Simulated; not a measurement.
C2H6MgS2 (`C[S][Mg][S]C`), relaxed with RKS PBE-D4/def2-SVP from a rough embedded geometry. The force threshold is 0.03 eV/Å; the program also tests the step.

Charge 0, multiplicity 1.

Start:

```xyz
11

C    -2.381    0.225   -0.780
S    -2.641   -1.034    0.411
Mg   -0.270   -1.094    0.990
S     2.082   -1.127    1.694
C     2.475    0.137    0.403
H    -1.911    1.167   -0.332
H    -3.305    0.526   -1.293
H    -1.615   -0.110   -1.546
H     1.866    1.110    0.644
H     3.532    0.389    0.431
H     2.167   -0.190   -0.623
```

```tsv
step	energy (eV)	largest force (eV/Å)	largest move (Å)
1	-29262.5678	2.636	0.000
2	-29262.9946	1.353	0.195
3	-29263.0522	0.182	0.082
4	-29263.0581	0.021	0.032
5	-29263.0625	0.045	0.078
6	-29263.0656	0.060	0.086
7	-29263.0690	0.028	0.051
8	-29263.0713	0.079	0.150
9	-29263.0720	0.030	0.014
10	-29263.0722	0.020	0.016
```

End:

```xyz
11

C    -2.639    0.255   -0.871
S    -2.524   -1.049    0.435
Mg   -0.269   -1.036    0.988
S     1.967   -1.097    1.611
C     2.744    0.149    0.486
H    -2.350    1.257   -0.496
H    -3.701    0.303   -1.179
H    -2.037    0.010   -1.768
H     2.345    1.170    0.646
H     3.824    0.164    0.729
H     2.641   -0.125   -0.583
```

It took 6.5 s on 4 threads of a server CPU on a shared host, with 0.18 GiB of host memory at the peak.

Hardware for the timed run behind this: 4 threads of Intel Xeon 6975P-C. The machine was shared with other jobs. The program was a development build.
